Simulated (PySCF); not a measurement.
These are ωB97X-D3(BJ)/def2-TZVP // PBE0-D3(BJ)/def2-TZVP (PySCF) values and carry that method's errors. Isolated molecules, 0 K electronic values unless said otherwise. One relaxed conformer stands for a flexible species; it need not be the lowest. Excitations are Tamm–Dancoff values on a coarser integration grid. The basis has no diffuse functions, so Rydberg states are missing or too high.

Reference species (SMILES): `C(#N)BB` (neutral, multiplicity 1).

| Quantity | Result |
|---|---|
| S1 oscillator strength | 0.002 |
| HOMO–LUMO gap | 10.69 eV |
| S1–T1 gap (TDA) | 0.49 eV |

Changed species: `B1BC=1N`.

### Question
Give the shifts of the S1 oscillator strength, HOMO–LUMO gap and S1–T1 gap (TDA).

### Answer
the S1 oscillator strength stays essentially unchanged; the HOMO–LUMO gap falls by 1.91 eV, to 8.78 eV; the S1–T1 gap (TDA) falls by 0.13 eV, to 0.36 eV.
